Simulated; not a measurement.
Trial structure: [ZnH]+, multiplicity 3.

```xyz
2

Zn     0.4990     0.1399    -0.5215
H     -0.4990    -0.1399     0.5215
```
Charge +1, spin multiplicity 3.

Calculation: CAM-B3LYP/def2-TZVP, unrestricted as run.

After 6 energy evaluations the energy has fallen by 38.4 kcal/mol and it ends as a complex of Zn + H (closest contact Zn1···H2 3.2 Å, total charge +1). Against the intended bonding: No longer counted as bonds: Zn1–H2 (1.47 → 3.24 Å). The end point (C∞v): minimum.

Final geometry:
```xyz
2

Zn     1.0988     0.3081    -1.1484
H     -1.0988    -0.3081     1.1484
```

At this level the state lies 55.3 kcal/mol above the end found at multiplicity 1. At the end point <S²> = 2.00. Which piece holds the charge and spin is not read from the run. Bonds are judged by distance (1.2 times the sum of covalent radii, 1.32 for bridging hydrogen, 1.5 where pieces are held stiffly; atoms across a flat four-ring of two O, N, S or halogen bridges, and doubly bridged s-block atoms, are not joined).
